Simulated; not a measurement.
All-electron atom: Lr0.25+ in [Rn] 5f14 7s1.75 7p1 (fractional occupations, a model configuration).

Method: scalar-relativistic Kohn-Sham, r2SCAN, spin-unpolarised, spherical densities, finite nucleus; meta-GGA in the generalised Kohn-Sham scheme; Fermi nuclear charge, rms radius 5.95 fm (estimated from 0.836 A^(1/3) + 0.57 fm); computed with a radial shooting solver on a logarithmic mesh with Libxc functionals.

Energy parts (eV):
part                       energy
total                 -1020331.67
kinetic                1268460.36
electron-nucleus      -2645849.98
Hartree                 372891.87
exchange-correlation    -15833.93

Orbitals (lengths in bohr, moments of r in powers of bohr):
1s: occ. 2; eigenvalue (eV) -153912.5; <r^2> 0.0001869
2s: occ. 2; eigenvalue (eV) -30159.82; <r^2> 0.002747
2p: occ. 6; eigenvalue (eV) -23885.80; <r^2> 0.002641
3s: occ. 2; eigenvalue (eV) -7899.749; <r^2> 0.01766
3p: occ. 6; eigenvalue (eV) -6196.719; <r^2> 0.01999
3d: occ. 10; eigenvalue (eV) -4969.101; <r^2> 0.01687
4s: occ. 2; eigenvalue (eV) -2151.610; <r^2> 0.07966
4p: occ. 6; eigenvalue (eV) -1596.862; <r^2> 0.09633
4d: occ. 10; eigenvalue (eV) -1126.608; <r^2> 0.1041
4f: occ. 14; eigenvalue (eV) -661.0857; <r^2> 0.09727
5s: occ. 2; eigenvalue (eV) -507.5618; <r^2> 0.3225
5p: occ. 6; eigenvalue (eV) -329.3287; <r^2> 0.4195
5d: occ. 10; eigenvalue (eV) -165.6760; <r^2> 0.5605
6s: occ. 2; eigenvalue (eV) -76.6301; <r^2> 1.547
6p: occ. 6; eigenvalue (eV) -35.1036; <r^2> 2.528
5f: occ. 14; eigenvalue (eV) -16.4978; <r^2> 1.184
7s: occ. 1.75; eigenvalue (eV) -7.9987; <r^2> 12.82
7p: occ. 1; eigenvalue (eV) -3.0385; <r^2> 26.36

The highest occupied level is 7p at -3.039 eV. Summed over all electrons, <r^2> = 95.88 bohr^2, which gives a Langevin (diamagnetic) susceptibility term of -75.9 x 10^-6 cm^3/mol. The electron density at the nucleus is 1.781e+07 e/bohr^3 (large components only).

Cost: the run behind this needed 0.24 s of wall time on one thread (processor not recorded).
